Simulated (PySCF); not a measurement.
C3H4FNSi, SMILES N#C/C=C\[SiH2]F. Heavy atoms are numbered as in [N:1]#[C:2]/[CH:3]=[CH:4]\[SiH2:5][F:6]. Hydrogens are named by the atom that carries them.

Geometry optimised at ωB97X-D3(BJ)/def2-SVP. The structure was generated by enumeration; whether it is a known compound was not checked. Other conformers were not sampled.

These are PBE/def2-TZVP run with PySCF values and carry that method's errors.

Atomic charges (e), one atom of each kind:

| atom | meta-Löwdin | IAO | Löwdin |
|---|---|---|---|
| N1 | -0.19 | -0.22 | 0.09 |
| C2 | 0.09 | 0.12 | -0.20 |
| C3 (CH) | -0.12 | -0.16 | -0.17 |
| C4 (CH) | -0.32 | -0.41 | -0.22 |
| Si5 (SiH2) | 0.90 | 1.06 | 0.23 |
| F6 | -0.48 | -0.52 | 0.00 |
| H on C3 | 0.15 | 0.18 | 0.16 |
| H on C4 | 0.15 | 0.18 | 0.15 |
| H on Si5 | -0.09 | -0.12 | -0.02 |

Computed Mayer and Wiberg (Löwdin basis) orders of the bonds:
| bond | Mayer | Wiberg |
|---|---|---|
| N1–C2 | 3.02 | 3.26 |
| C2–C3 | 1.05 | 1.33 |
| C3–C4 | 1.80 | 2.01 |
| C4–Si5 | 0.98 | 1.09 |
| Si5–F6 | 1.12 | 1.72 |
